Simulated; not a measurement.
`OC(O)O[SiH3]` + `[CH3][Ge][OH]` → `[CH3][Ge][O][SiH3]` + `OC(O)O`  (ligand exchange at the Si–O bond)

Computed with an electronic-structure code on PBE0-D4/def2-TZVP structures; ΔE is electronic, products minus reactants. CBS: MP2 limit from def2 TZ/QZ plus the TZ coupled-cluster correction, frozen cores. DFT in def2-TZVPP. For Ge outer-core shells are correlated without core-valence functions, which leaves a few kJ/mol of doubt a bond. Scalar relativity is left out up to krypton. One conformer a species, not always the lowest.

```csv
level,ΔE (kJ/mol)
PBE0,-13.1
HF/def2-QZVPP,-20.5
```

Question: What does CCSD(T)/CBS give? (Best estimate.)

Answer: The calculation gave: -13.3 kJ/mol. The listed levels differ from it by 0.2, -7.2 kJ/mol.

Largest T1 diagnostic among the species: 0.014.

In def2-TZVPP, CCSD(T) changes the Hartree–Fock value by +6.7 kJ/mol (the triples alone add +1.2 kJ/mol) and MP2 changes it by +6.3 kJ/mol.

CCSD(T)/CBS has its own doubt, a few kJ/mol and more with outer-core shells, so smaller differences from it don't rank the levels.

Wall times of runs on species here: PBE0-D4/def2-TZVP vibrational analysis (3 runs), 61 s to 7.9 min each. They ran on 2 threads of Arm Neoverse V2 (where recorded). Some shared hosts; development build.
